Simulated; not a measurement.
Reactions of H4OSeSi (`O[SiH2][SeH]`).

Gas-phase electronic energies from the program, PBE0-D4/def2-TZVP geometries. CBS: MP2 limit from def2 TZ/QZ plus the TZ coupled-cluster correction, frozen cores. This one scheme is used for every species. For Ge, Se outer-core shells are correlated without core-valence functions, which leaves a few kJ/mol of doubt a bond. Scalar relativity is left out up to krypton. One conformer a species, not always the lowest.

| reaction | MP2/CBS(def2) (eV) |
| --- | --- |
| `O[SiH2][SeH]` + `CC(F)F` → `CC(F)(F)[SeH]` + `O[SiH3]` | 1.33 |
| `O[SiH2][SeH]` + HCl → `Cl[SiH2][SeH]` + H₂O | -0.04 |
| `O[SiH2][SeH]` + `C[SiH](F)Cl` → `C[Si](F)(Cl)[SeH]` + `O[SiH3]` | 0.04 |
| `O[SiH2][SeH]` + `C[S][GeH]([F])[F]` → `[F][GeH]([F])[SeH]` + `CS[SiH2]O` | -0.08 |
| `O[SiH2][SeH]` + `C[Si]O` → `C[Se][SiH2]O` + `O[SiH]` | 0.60 |
| `O[SiH2][SeH]` + `C=C[SiH2]N` → `C=C[SiH2]N[SiH2]O` + H₂Se | -0.06 |
| `O[SiH2][SeH]` + `[SeH][SiH]([SeH])[SeH]` → `[SeH][Si]([SeH])([SeH])[SeH]` + `O[SiH3]` | -0.03 |
| `O[SiH2][SeH]` + `CO[SiH2][SiH](O)F` → `CO[SiH2][SeH]` + `O[SiH2][SiH](O)F` | 0.03 |
| `O[SiH2][SeH]` + `BN` → `NB[SiH2][SeH]` + H₂O | 1.15 |
| `O[SiH2][SeH]` + `N[SiH2]C=O` → `N[SiH2]C(=O)[SeH]` + `O[SiH3]` | 0.54 |

Question: Give the CCSD(T)/CBS values in the same order. (An estimate is asked.)

Answer: Computed: 1.30, 0.00, 0.06, -0.08, 0.60, -0.09, 0.05, 0.03, 1.08, 0.55 eV.

Largest T1 diagnostic: 0.016, for `O[SiH]`.

Wall-clock times of runs on species here: PBE0-D4/def2-TZVP vibrational analysis (21 runs), 0.8 s to 5.4 min each. They ran on 2 to 4 threads of various AMD EPYC, Arm Neoverse and Intel Xeon processors (where recorded), plus one NVIDIA H100 GPU for one of the runs. Some shared hosts and GPUs; development build.
